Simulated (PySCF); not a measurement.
Species: tetrahydrofurfuryl alcohol, C5H10O2.
Numbering: `[OH:1][CH2:2][C@@H:3]1[CH2:4][CH2:5][CH2:6][O:7]1` (hydrogens: H8 on O1; H9, H10 on C2; H11 on C3; H12, H13 on C4; H14, H15 on C5; H16, H17 on C6)

Geometry (PBE0-D3(BJ)/def2-SVP, Å), atoms numbered from 1 in this order:
```
atom  x, y, z in Å
O1     2.7904    0.4717   -0.3045
C2     1.7980   -0.5066   -0.3533
C3     0.5987   -0.1085    0.4866
C4    -0.6216   -1.0197    0.3499
C5    -1.7817   -0.0284    0.3271
C6    -1.1509    1.1463   -0.4033
O7     0.1822    1.1883    0.0563
H8     2.3274    1.3086   -0.4467
H9     2.2253   -1.4521    0.0200
H10    1.4482   -0.6916   -1.3920
H11    0.9210   -0.0143    1.5398
H12   -0.6899   -1.7584    1.1605
H13   -0.5753   -1.5726   -0.6037
H14   -2.6832   -0.4165   -0.1685
H15   -2.0559    0.2688    1.3519
H16   -1.6278    2.1141   -0.1842
H17   -1.1872    0.9919   -1.5004
```

Computed, not measured: TDDFT PBE0/def2-SVPD, vertical, gas phase, core orbitals frozen in the response (PySCF).

Computed states:

```
state  E (eV)       f
   S1    6.75  0.0041
   S2    7.31  0.0003
   S3    7.39  0.0098
   S4    7.48  0.0058
   S5    7.68   0.029
   S6    8.00  0.0024
   S7    8.14   0.013
   S8    8.18   0.050
   S9    8.31  0.0053
  S10    8.52   0.015
```

Each state is given a Gaussian of 0.5 eV full width at half maximum, with ε(max) = 2.175×10⁸ f / Δν̃ (Δν̃ the width in cm⁻¹). The cross-section is σ = 3.8235×10⁻²¹ ε cm², given in Mb (10⁻¹⁸ cm²). The width is an assumption, not a result. The curve ends short of the highest state used, and states not computed would add to its high-energy end.

Task: Give the broadened spectrum and its maxima.

Result: 
E (eV), σ (Mb) and a bar:
```
     6.00       0.00 
     6.05       0.00 
     6.11       0.01 
     6.16       0.02 
     6.22       0.04 
     6.27       0.07 
     6.33       0.12 
     6.38       0.18 #
     6.44       0.29 #
     6.49       0.40 #
     6.55       0.54 ##
     6.60       0.66 ##
     6.66       0.78 ##
     6.71       0.84 ##
     6.77       0.87 ##
     6.82       0.86 ##
     6.88       0.84 ##
     6.93       0.84 ##
     6.99       0.91 ###
     7.04       1.06 ###
     7.09       1.34 ####
     7.15       1.85 #####
     7.20       2.43 #######
     7.26       3.29 #########
     7.31       4.12 ############
     7.37       5.18 ###############
     7.42       6.06 #################
     7.48       7.03 ####################
     7.53       7.71 ######################
     7.59       8.30 #######################
     7.64       8.60 ########################
     7.70       8.80 #########################
     7.75       8.93 #########################
     7.81       9.21 ##########################
     7.86       9.69 ###########################
     7.92      10.65 ##############################
```

Maxima: 183 nm (6.78 eV), ε about 230, made up of S1 (95%) (hardly more than a shoulder) (ε in L mol⁻¹ cm⁻¹; maxima over ε = 5, shares over 10%). At its high-energy end, 7.92 eV, the curve is still rising (ε about 2800, from S5, S7 and S8).

Task: What would ε be at 6.78 eV, the highest of these maxima, with half the width (0.25 eV)?

Result: About 423 L mol⁻¹ cm⁻¹ against 228, a factor of about 1.9; a lone state at its own centre would give exactly 2.

Task: Does any computed singlet lie in the visible range?

Result: No computed singlet lies in the visible range (380 to 750 nm); the lowest, at 184 nm, stands 3.49 eV above its violet end (3.26 eV).

Task: Coming from long wavelengths, where does ε first pass 100 L mol⁻¹ cm⁻¹?

Result: At about 191 nm (6.48 eV), 0.27 eV below S1.

The vertical ionisation energy (ΔSCF) is 9.30 eV, 0.78 eV above S10.

Time: 2.5 min wall. Hardware: one thread of an x86-64 server, on a shared host.

One conformer stands for the species.
